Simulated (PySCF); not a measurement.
Ga(THF)H3, C4H11GaO.
Bonds: Ga1–O2, O2–C3, O2–C6, C3–C4, C4–C5, C5–C6. Hydrogens: H15, H16, H17 on Ga1; H7, H8 on C3; H9, H10 on C4; H11, H12 on C5; H13, H14 on C6.

Definitions: NICS(0) = −σiso at the ring centroid; NICS(1) = −σiso and NICS(1)zz = −σzz at ±1 Å along the ring normal z. Level: GIAO B3LYP/pcSseg-1 (pcSseg-2 on Ga) (PySCF, non-relativistic, gas phase) on the PBE0-D3(BJ)/def2-SVP geometry, one conformer. Spin–orbit coupling is left out although an atom past zinc is present.

Ring bond lengths (Å): O2–C3 1.432, C3–C4 1.537, C4–C5 1.538, C5–C6 1.518, C6–O2 1.428.

Give the NICS values of each ring in ppm.

```
          ring                    type  NICS(0)  NICS(1), two faces  NICS(1)zz, two faces  rms pucker (Å)  centre to ring atoms, mean (Å)
O2–C3–C4–C5–C6  5-membered ring with O     -7.9         -4.3 / -3.3           -7.6 / -7.2            0.16                            1.25
```

What do they say, and how far can they be read as aromaticity?

- O2–C3–C4–C5–C6: mean NICS(1)zz -7.4 ppm, shielded. C3, C4, C5, C6 have four or more neighbours, and the NICS criterion for π rings isn't applied.

At the first NICS(1) probe listed for ring O2–C3–C4–C5–C6, 1 Å off the ring, what do the in-plane components average?

The isotropic value is a third of the trace: (3 × -4.3 − (-7.6))/2 = -2.6 ppm.

How do the values depend on the level or the medium?

| level | NICS(0), O2–C3–C4–C5–C6 | mean NICS(1)zz, O2–C3–C4–C5–C6 |
| --- | --- | --- |
| B3LYP/pcSseg-1 (pcSseg-2 on Ga), gas | -7.9 | -7.4 |
| PBE/pcSseg-1 (pcSseg-2 on Ga), gas | -8.0 | -7.7 |
| PBE0/pcSseg-1 (pcSseg-2 on Ga), gas | -8.2 | -7.7 |

The geometry is the same throughout.

Wall times with 17 atoms in the input: B3LYP/pcSseg-1 Ga:pcSseg-2 NMR shielding, 82 s; PBE0/pcSseg-1 Ga:pcSseg-2 NMR shielding, 1.8 min; PBE/pcSseg-1 Ga:pcSseg-2 NMR shielding, 2 min. They ran on one thread of Intel Xeon at 2.5 GHz. Each time covers all that its run computed. The hosts were shared with other jobs, which can slow a run.
